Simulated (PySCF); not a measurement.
A survey of $^{19}$F NMR shifts

PySCF 2.14 calculation with NMR shieldings at PBE0/pcSseg-1/GIAO and GFN2-xTB geometry; single conformer, isolated molecule, rapidly exchanging positions averaged, non-relativistic.

Shieldings were converted by a linear fit to measured shifts: $^{19}$F (scatter 6.0 ppm rms, 7.0 ppm with the 5 outliers that the fit left out vs CFCl3, solution or neat liquid, with a term for F on sp3 carbon). A few per cent of atoms miss by over 2 rms, more outside the fitted compound classes.

(1) Give the $^{19}$F shifts of `C=C(C(=O)OCF)C(F)F`, `O=C(Cl)CCC(F)(F)F`.

(2) Order these by $^{19}$F shift, lowest first.
A. C[C@@H]1[SiH2][C@@H](F)[Si@@H]1C#N
B. C=C[C@H](CF)C(=C)Cl
C. CC#C[SiH2]N[Si@@H](N)C(F)(F)F
D. N#C[C@@H](F)/C([SiH3])=C/[SiH3]

## Answers

(1) 
| compound | environment | δ (ppm) |
| --- | --- | --- |
| [CH2:1]=[C:2]([C:3](=[O:4])[O:5][CH2:6][F:7])[CH:8]([F:9])[F:10] | F9/10: fluorine of a CF2 group (×2) | -119.2 |
| [CH2:1]=[C:2]([C:3](=[O:4])[O:5][CH2:6][F:7])[CH:8]([F:9])[F:10] | F7: fluorine on an sp3 carbon | -151.3 |
| O=C(Cl)CCC(F)(F)F | fluorine of a CF3 group (×3) | -69.7 |

(2) A (-270.2 ppm, fluorine on an sp3 carbon), B (-221.0 ppm, fluorine on an sp3 carbon), D (-185.1 ppm, fluorine on an sp3 carbon), C (-71.5 ppm, fluorine of a CF3 group).

Time and hardware: 6 timed runs behind this (PBE0/pcSseg-1 NMR shielding; inputs of 13 to 20 atoms) needed 35 to 96 s of wall time each (median 53 s), on one thread of Arm Neoverse N1 or Arm Neoverse V1 (where recorded). Some hosts were shared with other jobs.
